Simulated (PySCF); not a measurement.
Input of a run (PBE0-D3(BJ)/def2-SVP geometry optimisation, gas phase (PySCF 2.14.0)), started from a GFN2-xTB structure with every atom displaced at random (by about 0.01 Å):
```
{"job": {"xc": "PBE0", "basis": "def2-SVP", "d3": "d3bj", "grid": 1, "shake": 0.01, "kind": "geom"}, "charge": 0, "multiplicity": 1}
C      2.238170     2.003320    -0.676490
C      2.475490     0.640450    -0.105590
C      2.017490    -0.462500    -1.064320
C      2.223150    -1.846000    -0.465240
Se     1.060670    -2.182610     1.119810
Si    -1.018350    -1.974700     0.143770
C     -2.244840    -2.840840     1.304780
Cl    -0.994240    -2.908930    -1.673060
C     -1.416260    -0.138090    -0.105520
C     -1.108680     0.779290     0.878950
C     -1.377180     2.124600     0.702130
C     -1.940430     2.572200    -0.478220
C     -2.287910     1.673180    -1.491570
C     -2.012410     0.319830    -1.295410
H      2.542540     2.788510     0.012880
H      2.751390     2.173940    -1.612320
H      1.156350     2.177520    -0.869730
H      3.536600     0.536400     0.119040
H      1.935880     0.528840     0.841210
H      2.614080    -0.411630    -1.963950
H      0.979470    -0.293130    -1.352090
H      1.929670    -2.639240    -1.194940
H      3.218270    -2.008580    -0.140300
H     -3.276150    -2.728610     0.934230
H     -2.186550    -2.421150     2.303530
H     -2.044240    -3.884960     1.387920
H     -0.648570     0.421090     1.801730
H     -1.109800     2.840020     1.483570
H     -2.145570     3.616320    -0.634780
H     -2.715970     2.017820    -2.418240
H     -2.241950    -0.387520    -2.085480
```

Output (energies in Eh, forces in Eh/bohr):
```
step   0  E = -3578.89181970  max force = 0.049382
step   1  E = -3578.90052313  max force = 0.012144
step   2  E = -3578.90092651  max force = 0.006152
step   3  E = -3578.90132008  max force = 0.003788
step   4  E = -3578.90138975  max force = 0.000957
step   5  E = -3578.90138511  max force = 0.002527
step   6  E = -3578.90140777  max force = 0.000368
step   7  E = -3578.90141816  max force = 0.000300
optimisation converged
```

Question: Summarise the run.

Answer: The energy falls by 6.0 kcal/mol over 8 energy and gradient evaluations, the largest force component goes from 0.0494 to 3.0e-04 Eh/bohr, and the atoms move by 0.171 Å rms after alignment. The bond that changes most is Si6–Cl8 (chlorine-bound silicon to silicon-bound chlorine), which lengthens by 0.048 Å. Bonds longer at the end by more than 0.005 Å: 17 of 31; shorter: 8. Among the angles that change most is C2–C3–C4, from 111.6° to 115.5°. The energy rose by more than 1e-6 Eh at step 5. The first step brought 91 % of the lowering.

Question: What are the final bond lengths?

Answer: C1–C2 1.519 Å, C2–C3 1.520 Å, C3–C4 1.517 Å, C4–Se5 1.978 Å, Se5–Si6 2.270 Å, Si6–C7 1.865 Å, Si6–Cl8 2.091 Å, Si6–C9 1.876 Å, C9–C10 1.404 Å, C10–C11 1.393 Å, C11–C12 1.395 Å, C12–C13 1.394 Å, C13–C14 1.394 Å, C9–C14 1.402 Å, C1–H15 1.100 Å, C1–H16 1.102 Å, C1–H17 1.102 Å, C2–H18 1.105 Å, C2–H19 1.103 Å, C3–H20 1.106 Å, C3–H21 1.103 Å, C4–H22 1.098 Å, C4–H23 1.101 Å, C7–H24 1.101 Å, C7–H25 1.101 Å, C7–H26 1.100 Å, C10–H27 1.095 Å, C11–H28 1.093 Å, C12–H29 1.093 Å, C13–H30 1.093 Å. Numbering counts from 1 in the input's order; the species is MePhSiClSeBu (`c1(ccccc1)[Si@@](Cl)([Se]CCCC)C`).

The run used 307 basis functions and 56 SCF cycles in all. Hardware: Intel Xeon Platinum 8259CL at 2.50 GHz, 2 threads, shared host with 96 logical CPUs at a one-minute load of 45. Cost: 8.1 min wall, 18 min CPU, 3.3 GiB resident at most.

No frequency check. The numbers are those of one conformer.
